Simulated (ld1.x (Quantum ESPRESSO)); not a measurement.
How hard is this V PAW potential?

- Element: vanadium
- Generator: ld1.x (Quantum ESPRESSO) 7.5
- Type: PAW
- Functional: LDA (PZ)
- Relativity: scalar-relativistic
- Frozen core: [Ar]
- Valence charge: 5
- Reference configuration: 3d3 4s1.5 4p0 (charge +0.5)
- Partial waves: 4s (bound): rcut 1.95, rcutus 2.70 bohr; 4s channel at 0.6 Ry: rcut 1.95, rcutus 2.70 bohr; 4p (bound, empty): rcut 3.30, rcutus 3.65 bohr; 4p channel at 0.2 Ry: rcut 3.30, rcutus 3.65 bohr; 3d (bound): rcut 1.70, rcutus 1.85 bohr; 3d channel at 3.3 Ry: rcut 1.70, rcutus 1.85 bohr; 4f channel at -0.2 Ry: rcut 3.20, rcutus 3.70 bohr; 4f channel at 1.45 Ry: rcut 3.20, rcutus 3.70 bohr
- Local potential: all-electron potential smoothed inside 1.50 bohr (lloc = -1)
- Core correction: Bessel-smoothed model core, default radius (core density twice the valence density)
- Augmentation charge: PSQ, radius 1.55 bohr

The pseudo-atom Hamiltonian at the reference potential is diagonalised in spherical Bessel functions j_l(qr) that vanish at 20 bohr, with q² up to the cutoff. All-electron valence levels (Ry): 4s -0.5812, 4p -0.3053, 3d -0.6601.

**Question.** How do the lowest levels (Ry) of each channel move with the cutoff, and are there ghosts?

**Answer.**

| cutoff (Ry) | s #1 | s #2 | p #1 | d #1 | f #1 | Σ f·Δε (mRy) |
| --- | --- | --- | --- | --- | --- | --- |
| 8 | -0.5812 | -0.1027 | -0.3053 | -0.0734 | 0.0304 | 1760.2 |
| 12 | -0.9122 | -0.5812 | -0.3053 | -0.4304 | 0.0304 | 689.1 |
| 21 | -2.5474 | -0.5812 | -0.3053 | -0.6136 | 0.0304 | 139.3 |
| 30 | -2.7956 | -0.5812 | -0.3053 | -0.6590 | 0.0304 | 3.3 |
| 45 | -2.8699 | -0.5812 | -0.3053 | -0.6598 | 0.0304 | 0.8 |
| 55 | -2.8739 | -0.5812 | -0.3053 | -0.6600 | 0.0304 | 0.1 |
| 400 | -2.8744 | -0.5812 | -0.3053 | -0.6601 | 0.0304 | 0.0 |

Result: ghost state, extra bound levels that the all-electron valence spectrum of the same l lacks: s at -39.1 eV (a true bound ghost makes a file unfit for plane-wave use); 10 mRy is reached at 30 Ry and 1 mRy at 45 Ry.

Test run stopped at test 8 of 9 (negative rho).

Run time: the run behind this took 2.2 s of wall time on one thread (processor not recorded).
